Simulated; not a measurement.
Db+, configuration [Rn] 5f14 6d2 7s2.

All-electron calculation, Dirac Kohn-Sham, PBE, spin-unpolarised, spherical densities, point nucleus; open shells are shared between the two j in proportion to 2j + 1; speed of light set to 685.18 atomic units (5 times the physical value, a model run). Program: a radial shooting solver on a logarithmic mesh with Libxc functionals.

Energy parts (hartree):
| part | energy |
|---|---|
| total | -35261.6657 |
| kinetic | 35521.2394 |
| electron-nucleus | -83870.4173 |
| Hartree | 13630.6201 |
| exchange-correlation | -543.1080 |

Orbitals (lengths in bohr, moments of r in powers of bohr; <r^-3> diverges for s and p1/2; r(max) is where P^2 peaks; r(90%) holds 90 % of the orbital's charge):
| orbital | occ. | eigenvalue (hartree) | <r^2> | r(90%) | r(max) | <r^-3> | small-component weight |
|---|---|---|---|---|---|---|---|
| 1s1/2 | 2 | -4887.901 | 0.0002727 | 0.0254 | 0.009446 | - | 5.84e-03 |
| 2s1/2 | 2 | -873.7600 | 0.004138 | 0.0910 | 0.05110 | - | 1.33e-03 |
| 2p1/2 | 2 | -849.0565 | 0.003020 | 0.0806 | 0.03936 | - | 1.34e-03 |
| 2p3/2 | 4 | -841.9549 | 0.003065 | 0.0811 | 0.03971 | 43010 | 1.33e-03 |
| 3s1/2 | 2 | -230.1373 | 0.02451 | 0.213 | 0.1372 | - | 4.74e-04 |
| 3p1/2 | 2 | -217.7257 | 0.02219 | 0.206 | 0.1281 | - | 4.73e-04 |
| 3p3/2 | 4 | -216.0733 | 0.02241 | 0.207 | 0.1288 | 10060 | 4.70e-04 |
| 3d3/2 | 4 | -193.0209 | 0.01674 | 0.184 | 0.09975 | 1857 | 4.68e-04 |
| 3d5/2 | 6 | -192.5551 | 0.01680 | 0.185 | 0.09996 | 1833 | 4.67e-04 |
| 4s1/2 | 2 | -62.40992 | 0.1053 | 0.434 | 0.2944 | - | 1.80e-04 |
| 4p1/2 | 2 | -56.41342 | 0.1042 | 0.435 | 0.2901 | - | 1.76e-04 |
| 4p3/2 | 4 | -55.95855 | 0.1051 | 0.437 | 0.2913 | 2776 | 1.75e-04 |
| 4d3/2 | 4 | -44.77350 | 0.1010 | 0.436 | 0.2773 | 479.7 | 1.67e-04 |
| 4d5/2 | 6 | -44.65428 | 0.1013 | 0.436 | 0.2777 | 472.9 | 1.66e-04 |
| 4f5/2 | 6 | -28.98342 | 0.08844 | 0.421 | 0.2297 | 130.5 | 1.54e-04 |
| 4f7/2 | 8 | -28.94519 | 0.08856 | 0.421 | 0.2299 | 130.1 | 1.53e-04 |
| 5s1/2 | 2 | -14.35642 | 0.4156 | 0.857 | 0.5852 | - | 6.29e-05 |
| 5p1/2 | 2 | -11.83372 | 0.4428 | 0.890 | 0.5967 | - | 5.89e-05 |
| 5p3/2 | 4 | -11.71303 | 0.4467 | 0.894 | 0.5992 | 736.9 | 5.85e-05 |
| 5d3/2 | 4 | -7.21471 | 0.5219 | 0.980 | 0.6259 | 110.8 | 4.98e-05 |
| 5d5/2 | 6 | -7.18733 | 0.5235 | 0.982 | 0.6268 | 109.1 | 4.97e-05 |
| 6s1/2 | 2 | -2.30204 | 2.041 | 1.92 | 1.234 | - | 1.42e-05 |
| 5f5/2 | 6 | -1.69128 | 0.8468 | 1.30 | 0.6980 | 19.65 | 3.24e-05 |
| 5f7/2 | 8 | -1.68567 | 0.8486 | 1.30 | 0.6986 | 19.56 | 3.23e-05 |
| 6p1/2 | 2 | -1.56563 | 2.525 | 2.16 | 1.335 | - | 1.15e-05 |
| 6p3/2 | 4 | -1.54663 | 2.553 | 2.17 | 1.341 | 115.9 | 1.13e-05 |
| 6d3/2 | 0.8 | -0.49767 | 5.271 | 3.25 | 1.712 | 9.152 | 5.49e-06 |
| 6d5/2 | 1.2 | -0.49543 | 5.298 | 3.25 | 1.715 | 8.991 | 5.47e-06 |
| 7s1/2 | 2 | -0.39051 | 13.57 | 5.00 | 3.099 | - | 2.07e-06 |

The highest occupied level is 7s1/2 at -10.626 eV. The density falls to 0.001 e/bohr^3 at r = 4.86 bohr.

Timing: the calculation behind this took 0.22 s on one thread (processor not recorded).
